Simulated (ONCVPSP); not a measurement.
# Logarithmic derivatives: Hg, ONCV

```
Element                 : mercury
Generator               : ONCVPSP 4.0.1
Type                    : optimised norm-conserving Vanderbilt (ONCV)
Functional              : PBEsol
Relativity              : scalar-relativistic
Frozen core             : [Kr] 4d10 4f14
Valence charge          : 20
Reference configuration : 5s2 5p6 5d10 6s1.5 6p0.5
Partial waves           : 5s+6s: rc 1.20 bohr, ncon 3, nbas 7, qcut 7.9 1/bohr, 3 projectors, debl 3.3 Ha; 5p+6p: rc 1.75 bohr, ncon 4, nbas 8, qcut 6.7 1/bohr, 2 projectors; 5d: rc 1.80 bohr, ncon 3, nbas 8, qcut 10.3 1/bohr, 2 projectors, debl 3.2 Ha
Local potential         : polynomial inside 1.20 bohr (lpopt 5, dvloc0 1 Ha)
Core correction         : none
```

The phase is arctan(r·R′/R) of the radial function R(r), unwrapped; energies in Ha, scanned from -6 to 5 Ha. A pole is an energy at which the radial function vanishes at the test radius. The pseudo phase is shifted by a multiple of π to meet the all-electron one at the reference energy, and phase errors are pseudo minus all-electron; the curves can meet again beyond the range given. Levels narrower than the energy grid can be missing from the lists of poles.

**Question.** For each channel, where are the poles, and over which energies does the pseudopotential scatter like the atom?

**Answer.**

| channel | radius (bohr) | reference energy (Ha) | poles, all-electron | poles, pseudo | unbroken range about the reference energy with phases within 0.05 rad | phase error 1 Ha above the reference energy (rad) |
| --- | --- | --- | --- | --- | --- | --- |
| s | 1.22 | -0.28 | -2.38 | -2.38 | the whole range | +0.000 |
| p | 1.77 | -0.06 | -2.18 | -2.18 | the whole range | -0.001 |
| d | 1.83 | -0.41 | 0.40 | 0.40 | the whole range | -0.000 |

Phases in the d channel:

| E (Ha) | all-electron | pseudo |
| --- | --- | --- |
| -5.96 | 1.375 | 1.375 |
| -5.40 | 1.362 | 1.362 |
| -4.84 | 1.346 | 1.346 |
| -4.28 | 1.325 | 1.325 |
| -3.72 | 1.298 | 1.298 |
| -3.16 | 1.260 | 1.260 |
| -2.60 | 1.201 | 1.201 |
| -2.04 | 1.094 | 1.094 |
| -1.48 | 0.831 | 0.831 |
| -0.92 | -0.163 | -0.164 |
| -0.36 | -1.220 | -1.220 |
| 0.20 | -1.513 | -1.513 |
| 0.76 | -1.653 | -1.653 |
| 1.32 | -1.766 | -1.766 |
| 1.88 | -1.906 | -1.906 |
| 2.44 | -2.164 | -2.164 |
| 3.00 | -2.846 | -2.846 |
| 3.56 | -3.857 | -3.857 |
| 4.12 | -4.278 | -4.279 |
| 4.68 | -4.448 | -4.448 |

Time and hardware: the ONCVPSP run behind this needed 5.3 s on one thread (processor not recorded).
